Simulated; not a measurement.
Consider the formal exchange of groups at the In–C bond: `C=[C](I)[In]([OH])[Cl]` + CH₄ → `[OH][InH][Cl]` + `C=C(C)I`.

Isolated molecules relaxed with PBE0-D4/def2-TZVP; ΔE leaves out vibrations. CCSD(T)/CBS is the MP2 limit (def2-TZVPP, def2-QZVPP) plus CCSD(T) − MP2 in def2-TZVPP, frozen cores. This one scheme is used for every species. DFT in def2-TZVPP. B3LYP here is the variant with VWN-RPA as its local correlation; programs differ in this. Elements past krypton have def2 core potentials. For I, In outer-core shells are correlated without core-valence functions, which leaves a few kJ/mol of doubt a bond. Each species was taken in one conformer, which may not be the lowest.

Question: Is it downhill or uphill in electronic energy at CCSD(T)/CBS, and by how much? (An estimate is asked.)

Answer: Computed: Uphill: ΔE = +25.3 kJ/mol.

Question: What do these levels give: PBE-D4, r2SCAN-D4, PBE0-D4, ωB97M-V, B2PLYP, r2SCAN, B3LYP, MP2/def2-TZVPP, SCS-MP2/def2-TZVPP, SCS-MP2/def2-QZVPP, HF/CBS(def2), CCSD/CBS(def2)? (Best estimate.)

Answer: The calculation gave: PBE-D4 16.3, r2SCAN-D4 15.9, PBE0-D4 13.5, ωB97M-V 14.4, B2PLYP 20.0, r2SCAN 14.9, B3LYP 13.7, MP2/def2-TZVPP 28.7, SCS-MP2/def2-TZVPP 25.3, SCS-MP2/def2-QZVPP 25.9, HF/CBS(def2) 9.1, CCSD/CBS(def2) 21.4 kJ/mol.

Largest T1 diagnostic among the species: 0.015.

In def2-TZVPP, CCSD(T) changes the Hartree–Fock value by +14.8 kJ/mol (the triples alone add +3.8 kJ/mol) and MP2 changes it by +19.7 kJ/mol. The D4 term adds +4.5 kJ/mol with B3LYP and +2.9 kJ/mol with PBE0; it sums over pairs of atoms, weighted by their polarisabilities, and B3LYP, whose exchange is more repulsive, gets the larger term.

Wall times of runs on species here (5 to 9 atoms): PBE-D4/def2-TZVPP single point (4 runs), 0.3 to 2.3 s each on 2 to 4 threads, plus one NVIDIA H100 GPU for one of the runs; PBE0-D4/def2-TZVP vibrational analysis (3 runs), 1.7 to 71 s each on 2 threads, plus one NVIDIA H100 GPU for one of the runs. They ran on AMD EPYC 7R13 or Arm Neoverse V1 (where recorded). Some hosts and some GPUs were shared, so the times are rough. The program was a development build.
